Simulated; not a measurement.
Geometry (Å), basis def2-TZVP:
```xyz
2

Hg     0.00000     0.00000    -0.39797
Cl     0.00000     0.00000     1.87280
```

Output of a run of the program:

```
WARN dft: RAYON_NUM_THREADS=1 ignored (pool sized by the plan → 1); use --threads N
Functional definition: PBE
integrals: 0.02 GiB planned
646 factors; their error is unknown
mean field: 0.16 GiB planned
mean field evaluation 1: about -16672.7790 eV, gradient 7.1e1 eV
mean field evaluation 2: about -16488.0345 eV, gradient 2.0e2 eV
mean field evaluation 4: about -16686.0587 eV, gradient 1.2e1 eV
mean field evaluation 8: about -16686.3834 eV, gradient 6.5e-2 eV
mean field evaluation 16: about -16672.4678 eV, gradient 4.3e1 eV
mean field evaluation 32: about -16672.4678 eV, gradient 4.3e1 eV
mean field -16686.37897730 eV, -613.2131169821 hartree, gradient 7.7e-5 eV, S^2 0.000000; 3 other end points of the search recorded, 0 dependent functions left out
the calculation of the forces begins
reference -16686.37901479 eV, -613.2131183597 hartree; 18, 18 occupied and 62, 62 virtual orbitals, 646 factors
relax step   1: F+E_penalty+E_count = -16686.37897730 eV  Δ(F+E_penalty+E_count) = +0.000e0 eV  max|allowed force component| = 1.693e-1 eV/Å  Δτ_max = 0.0000 Å  (91 SCF iters, accepted)
these checks for a lower state are left out or cut short: starts, cluster_reference, orbital_swaps, neighbouring_geometries, increment
integrals: 0.02 GiB planned
646 factors; their error is unknown
mean field: 0.16 GiB planned
mean field -16686.38004321 eV, -613.2131561535 hartree, gradient 6.6e-5 eV, S^2 0.000000; 0 other end points of the search recorded, 0 dependent functions left out
the calculation of the forces begins
reference -16686.38008066 eV, -613.2131575297 hartree; 18, 18 occupied and 62, 62 virtual orbitals, 646 factors
relax step   2: F+E_penalty+E_count = -16686.38004321 eV  Δ(F+E_penalty+E_count) = -1.066e-3 eV  max|allowed force component| = 1.285e-2 eV/Å  Δτ_max = 0.0058 Å  (26 SCF iters, accepted)
these checks for a lower state are left out or cut short: starts, cluster_reference, orbital_swaps, neighbouring_geometries, increment
integrals: 0.02 GiB planned
646 factors; their error is unknown
mean field: 0.16 GiB planned
mean field -16686.38004916 eV, -613.2131563721 hartree, gradient 2.6e-5 eV, S^2 0.000000; 0 other end points of the search recorded, 0 dependent functions left out
the calculation of the forces begins
reference -16686.38008661 eV, -613.2131577482 hartree; 18, 18 occupied and 62, 62 virtual orbitals, 646 factors
relax step   3: F+E_penalty+E_count = -16686.38004916 eV  Δ(F+E_penalty+E_count) = -5.948e-6 eV  max|allowed force component| = 1.674e-4 eV/Å  Δτ_max = 0.0005 Å  (20 SCF iters, accepted)
integrals: 0.02 GiB planned
646 factors; their error is unknown
mean field: 0.16 GiB planned
mean field evaluation 64: about -16686.3800 eV, gradient 6.6e-5 eV
mean field -16686.38004916 eV, -613.2131563721 hartree, gradient 2.6e-5 eV, S^2 0.000000; 4 other end points of the search recorded, 0 dependent functions left out
the calculation of the forces begins
reference -16686.38008661 eV, -613.2131577482 hartree; 18, 18 occupied and 62, 62 virtual orbitals, 646 factors
Total energy: -16686.38008661 eV, -613.2131577482 hartree
Atom 0 at    -0.000000    -0.000000    -0.391696 Å, force    -0.000000    -0.000000    -0.000167 eV/Å
Atom 1 at     0.000000     0.000000     1.866529 Å, force     0.000000     0.000000     0.000167 eV/Å
Dipole moment:    -0.000000    -0.000000    -0.406728 e Å
```

### Question
Write an input that produces this run.

### Answer
This is not unique; one that fits is 
Input:
```yaml
crystal:
  periodic: [false, false, false]
  atoms:
    - {symbol: Hg, position_ang: [-0.00000000, -0.00000000, -0.39797072]}
    - {symbol: Cl, position_ang: [0.00000000, 0.00000000, 1.87280339]}
basis:
  gaussian:
    orbitals: def2-TZVP
hamiltonian:
  xc: {name: PBE}
total_charge: 1
relax: {f_tol: 0.003, max_steps: 100}
```
